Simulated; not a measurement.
Isolated molecules relaxed with PBE0-D4/def2-TZVP; ΔE leaves out vibrations. CCSD(T)/CBS is the MP2 limit (def2-TZVPP, def2-QZVPP) plus CCSD(T) − MP2 in def2-TZVPP, frozen cores. Functionals use def2-TZVPP. For Se outer-core shells are correlated without core-valence functions, which leaves a few kJ/mol of doubt a bond. Scalar relativity is left out up to krypton. Each species was taken in one conformer, which may not be the lowest.

Reaction (ligand exchange at a P–S bond): `NCSP` + `SC=[Se]` → `PSC=[Se]` + `NCS`

```json
{"level": "LDA (SPW92)", "ΔE (eV)": "0.28"}
{"level": "CAM-B3LYP-D4", "ΔE (eV)": "0.23"}
{"level": "CCSD(T)/def2-SVP", "ΔE (eV)": "0.28"}
{"level": "MP2/def2-TZVPP", "ΔE (eV)": "0.21"}
```

(1) What does CCSD(T)/CBS give? (An estimate is asked.)

Largest T1 diagnostic among the species: 0.017.

Results:

(1) Computed: +0.20 eV. The listed levels differ from it by 0.08, 0.03, 0.08, 0.01 eV.

Leaving LDA and LC-ωPBE aside and taking each functional with its dispersion term where it has one, the values, not all of them listed here, spread over 0.05 eV, from B2PLYP to r2SCAN-D4. LDA lies +0.04 eV from PBE without D4. At CCSD(T), def2-SVP lies +0.07 eV from the extrapolated value and def2-TZVPP +0.01 eV.

CCSD(T)/CBS has its own doubt, a few kJ/mol and more with outer-core shells, so smaller differences from it don't rank the levels.

Wall times of runs on species here (5 to 10 atoms): LC-wPBE/def2-TZVPP single point (4 runs), 1.6 to 4.5 s each; CAM-B3LYP-D4/def2-TZVPP single point (4 runs), 1.9 to 6.5 s each; MP2/def2-QZVPP single point (4 runs), 11 to 34 s each; PBE0-D4/def2-TZVP vibrational analysis (4 runs), 53 s to 3.3 min each. They ran on 2 threads of Arm Neoverse V1 or Arm Neoverse V2. The hosts were shared, and the program was a development build.
